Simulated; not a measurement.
Input:

Input:
```yaml
crystal:
  periodic: [false, false, false]
  atoms:
    - {symbol: Hg, position_ang: [-0.00000000, -0.00000000, -1.87332638]}
    - {symbol: Hg, position_ang: [0.00000000, 0.00000000, 1.87332638]}
basis:
  gaussian:
    orbitals: def2-TZVPD
hamiltonian:
  xc: {name: wB97X-V}
magnetization: {spin_polarized: true, initial_magnetization: 2}
```

### Question
Which total energy does the run end on?

### Answer
-306.78100 Eh (wB97X-V/def2-TZVPD). The basis has 92 functions.

This state (charge 0, triplet) is run at the relaxed geometry of the species with charge 0 and multiplicity 1, and is a spin state other than that species' own.
